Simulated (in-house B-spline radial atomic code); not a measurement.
Successive ionisation energies of thorium; each step leads to the configuration of the next row (after the last: [Ar] 3d10 4s1). Dirac energy differences include first-order Breit, QED and recoil terms. NIST's values go from ground level to ground level; the uncertainty of those that are theory runs from under 0.1 % in few-electron ions to several per cent in heavy many-electron ones. Computed with a B-spline radial code for spherical atoms: Dirac-Hartree-Fock, average of the configuration, finite nuclei.

| ion | configuration | ionisation energy (eV) | tabulated value (eV) | tabulated kind | computed minus tabulated (eV) | highest orbital | largest mean radius (bohr) |
| --- | --- | --- | --- | --- | --- | --- | --- |
| Th45+ | [Kr] 4d9 | 2478.0 | 2455 | tabulated theory | 23 | 4d5/2 | 0.33385 |
| Th46+ | [Kr] 4d8 | 2547.6 | 2524 | tabulated theory | 24 | 4d5/2 | 0.33236 |
| Th47+ | [Kr] 4d7 | 2617.9 | 2598 | tabulated theory | 20 | 4d5/2 | 0.33088 |
| Th48+ | [Kr] 4d6 | 2688.8 | 2669 | tabulated theory | 20 | 4d5/2 | 0.32941 |
| Th49+ | [Kr] 4d5 | 2760.3 | 2737 | tabulated theory | 23 | 4d5/2 | 0.32796 |
| Th50+ | [Kr] 4d4 | 2832.4 | 2864 | tabulated theory | -32 | 4d5/2 | 0.32651 |
| Th51+ | [Kr] 4d3 | 2905.1 | 2935 | tabulated theory | -30 | 4d5/2 | 0.32508 |
| Th52+ | [Kr] 4d2 | 2978.5 | 3013 | tabulated theory | -34 | 4d5/2 | 0.32365 |
| Th53+ | [Kr] 4d1 | ? | ? | tabulated theory | ? | ? | ? |
| Th54+ | [Ar] 3d10 4s2 4p6 | ? | ? | tabulated theory | ? | ? | ? |
| Th55+ | [Ar] 3d10 4s2 4p5 | 3538.5 | 3445 | tabulated theory | 94 | 4p3/2 | 0.31924 |
| Th56+ | [Ar] 3d10 4s2 4p4 | 3612.6 | 3522 | tabulated theory | 91 | 4p3/2 | 0.31783 |
| Th57+ | [Ar] 3d10 4s2 4p3 | ? | ? | tabulated theory | ? | ? | ? |
| Th58+ | [Ar] 3d10 4s2 4p2 | 3762.2 | 3943 | tabulated theory | -181 | 4p3/2 | 0.31507 |
| Th59+ | [Ar] 3d10 4s2 4p1 | 3837.7 | 4025 | tabulated theory | -187 | 4p3/2 | 0.31371 |
| Th60+ | [Ar] 3d10 4s2 | 4230.3 | 4230 | tabulated theory | 0 | 4s1/2 | 0.29519 |

Problem. Fill in the row of Th53+.

Solution. ionisation energy (eV): 3052.5; tabulated value (eV): 3086; computed minus tabulated (eV): -33; highest orbital: 4d5/2; largest mean radius (bohr): 0.32224.

Problem. Fill in the row of Th54+.

Solution. ionisation energy (eV): 3464.9; tabulated value (eV): 3375; computed minus tabulated (eV): 90; highest orbital: 4p3/2; largest mean radius (bohr): 0.32084.

Problem. Fill in the row of Th57+.

Solution. ionisation energy (eV): 3687.1; tabulated value (eV): 3593; computed minus tabulated (eV): 94; highest orbital: 4p3/2; largest mean radius (bohr): 0.31645.

Where a p, d or f electron is removed, the computed value is a mean over both j, so it misses the tabulated one by a part of the spin-orbit splitting; averaging over terms and missing correlation add to the gap, relatively most at low charge.

Timing: 17 timed runs behind this took 0.54 to 1.2 s of wall time each (median 0.71 s), on one thread (processor not recorded).
